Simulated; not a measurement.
A set of 12 reactions (substitution), with CCSD(T)/CBS values in kJ/mol:

```
                                                                                                 reaction     ΔE
                                                              `CC([SiH3])BF` + H–F → `CC(F)[SiH3]` + `BF`  117.7
                                                   `C[C@H](F)[C@H](F)C(F)F` + HBr → `FC(F)Br` + `CC(F)CF`   36.3
                            `C[CH](C)[Mg][Cl]` + `[OH][GeH2][SeH]` → `C[Se][GeH2][OH]` + `C[CH2][Mg][Cl]`   -6.8
                                                 `C=C[SiH](F)F` + `O[SiH2]F` → `C=CO[SiH2]F` + `F[SiH2]F`   80.6
                                    `C=NB(C)[SiH3]` + `[SiH3]N[AsH2]` → `CN([SiH3])[AsH2]` + `C=NB[SiH3]`   80.2
`C[CH](C)[Mg][Cl]` + `[OH][Mo]([F])(=[S])([Cl])[Cl]` → `C[O][Mo]([F])(=[S])([Cl])[Cl]` + `C[CH2][Mg][Cl]`   10.3
                                   `CC(F)I` + `[OH][Al]([F])[O][SiH3]` → `C[O][Al]([F])[O][SiH3]` + `FCI`   85.8
                                   `BN(C)[SiH3]` + `[SiH3][O][Mg][SH]` → `C[S][Mg][O][SiH3]` + `BN[SiH3]`   -0.5
                                                                           `CC(F)I` + H–F → `CC(F)F` + HI    1.4
                                                              `CC(C)S` + `N[SiH3]` → `CC(S)N[SiH3]` + CH₄   16.1
                                                           `C[O][Mg][Cl]` + `NO` → `CON` + `[OH][Mg][Cl]`  -19.0
                                                                         `C=CCO` + `BO` → `BOC=C` + CH₃OH   44.7
```

Gas-phase electronic energies from the program, PBE0-D4/def2-TZVP geometries. CBS: MP2 limit from def2 TZ/QZ plus the TZ coupled-cluster correction, frozen cores. This one scheme is used for every species. DFT in def2-TZVPP. B3LYP here is the variant with VWN-RPA as its local correlation; programs differ in this. Elements past krypton have def2 core potentials. For As, Br, Ge, I, Mg, Mo, Se outer-core shells are correlated without core-valence functions, which leaves a few kJ/mol of doubt a bond. Scalar relativity is left out up to krypton. One conformer a species, not always the lowest.

Q: Give the mean, mean absolute and largest difference (level minus CCSD(T)/CBS, kJ/mol) for: r2SCAN-D4, B3LYP-D4, ωB97M-V, B2PLYP, PBE, PBE0, B3LYP, HF/def2-TZVPP, MP2/def2-TZVPP, SCS-MP2/def2-TZVPP, CCSD/def2-TZVPP, HF/def2-QZVPP, MP2/def2-QZVPP, CCSD/CBS(def2). (Estimate.)

A: the program gave:
| level | mean | mean absolute | largest |
| --- | --- | --- | --- |
| r2SCAN-D4 | -4.6 | 5.1 | -16.1 |
| B3LYP-D4 | -7.2 | 7.4 | -16.6 |
| ωB97M-V | -3.1 | 3.9 | -18.7 |
| B2PLYP | -5.6 | 5.8 | -15.2 |
| PBE | -6.4 | 6.6 | -18.5 |
| PBE0 | -4.1 | 5.2 | -16.7 |
| B3LYP | -8.8 | 9.2 | -24.9 |
| HF/def2-TZVPP | -9.3 | 11.5 | -43.5 |
| MP2/def2-TZVPP | 1.1 | 2.4 | 8.9 |
| SCS-MP2/def2-TZVPP | -2.5 | 2.7 | -6.7 |
| CCSD/def2-TZVPP | -2.0 | 3.6 | -16.9 |
| HF/def2-QZVPP | -9.3 | 11.7 | -42.7 |
| MP2/def2-QZVPP | 2.1 | 3.5 | 10.8 |
| CCSD/CBS(def2) | -0.2 | 1.7 | -5.5 |

The largest T1 diagnostic in the set is 0.024, for `C[O][Mo]([F])(=[S])([Cl])[Cl]` (customary mark 0.02).

CCSD(T)/CBS is a level of theory with its own doubt, and the functionals carry their triple-zeta basis error, so these figures describe this set and don't rank the functionals.

Wall-clock times of runs on species here (2 to 14 atoms): PBE0-D4/def2-TZVPP single point (44 runs), 0.15 to 14 s each on 2 to 8 threads, plus one NVIDIA H100 GPU for 3 of the runs; r2SCAN-D4/def2-TZVPP single point (44 runs), 0.5 to 18 s each on 2 to 8 threads, plus one NVIDIA H100 GPU for 3 of the runs; wB97M-V/def2-TZVPP single point (44 runs), 0.55 to 21 s each on 2 to 8 threads, plus one NVIDIA H100 GPU for 3 of the runs; CCSD(T)/def2-QZVPP single point (12 runs), 0.75 to 87 s each on 2 to 4 threads, plus one NVIDIA H100 GPU for 2 of the runs; MP2/def2-QZVPP single point (32 runs), 3.4 to 41 s each on 2 to 8 threads, plus one NVIDIA H100 GPU for 4 of the runs; PBE0-D4/def2-TZVP vibrational analysis (38 runs), 1.2 s to 3.8 min each on 2 to 8 threads, plus one NVIDIA H100 GPU for 3 of the runs. They ran on various AMD EPYC, Arm Neoverse and Intel Xeon processors (where recorded). Some hosts and some GPUs were shared, so the times are rough. The program was a development build.
